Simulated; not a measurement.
Results of a calculation; reference values are marked as such.
Neutral actinium inside a hard spherical wall (all orbitals vanish at R), configuration held at [Rn] 6d1 7s2 and not refilled when levels cross. Level of theory: scalar-relativistic Kohn-Sham, PBE, spin-polarised, spherical densities, finite nucleus; open shells are filled with parallel spins first (spin-orbit coupling, left out, can overturn this in heavy ions); Fermi nuclear charge, rms radius 5.6697 fm (a radial shooting solver on a logarithmic mesh with Libxc functionals). Eigenvalues in eV for spin up, with the zero of energy where the potential of the charges vanishes at infinity; a dash marks a level that is unbound or too diffuse for the functional's potential to be trusted. A positive occupied level is held by the wall or, in an anion where self-interaction has pushed it up, behind a barrier. The pressure on the wall is -dE/dV.

| R (bohr) | E (hartree) | kinetic (hartree) | e(6s) | e(6p) | e(7s) | e(6d) | e(7p, empty) | e(7d, empty) | pressure (GPa) |
|---|---|---|---|---|---|---|---|---|---|
| free | -25691.4777 | 29790.528 | -40.569 | -20.244 | -4.108 | -2.446 | -1.279 | - | 0 |
| 20 | -25691.4777 | 29790.528 | -40.569 | -20.244 | -4.108 | -2.446 | -1.278 | 0.582 | < 0.0001 |
| 15 | -25691.4777 | 29790.529 | -40.565 | -20.240 | -4.105 | -2.442 | -1.259 | 1.030 | 0.000320 |
| 10 | -25691.4737 | 29790.564 | -40.338 | -20.021 | -3.936 | -2.254 | -0.821 | 3.180 | 0.0896 |
| 8 | -25691.4513 | 29790.707 | -39.660 | -19.377 | -3.344 | -1.678 | 0.347 | 6.359 | 0.902 |
| 7 | -25691.4105 | 29790.921 | -38.876 | -18.644 | -2.506 | -0.963 | 1.857 | 9.663 | 3.01 |
| 5 | -25690.9998 | 29792.722 | -35.072 | -15.184 | 3.740 | 3.290 | 11.958 | 27.051 | 47.7 |
| 4 | -25689.9536 | 29797.101 | -29.841 | -10.163 | 16.330 | 10.603 | 29.900 | 52.701 | 283 |
| 2 | -25652.6456 | 29924.137 | 50.395 | 90.492 | 266.42 | 150.34 | 320.90 | 390.29 | 48700 |

Cost: 9 timed runs behind this took 0.29 to 0.32 s of wall time each (median 0.3 s), on one thread (processor not recorded).
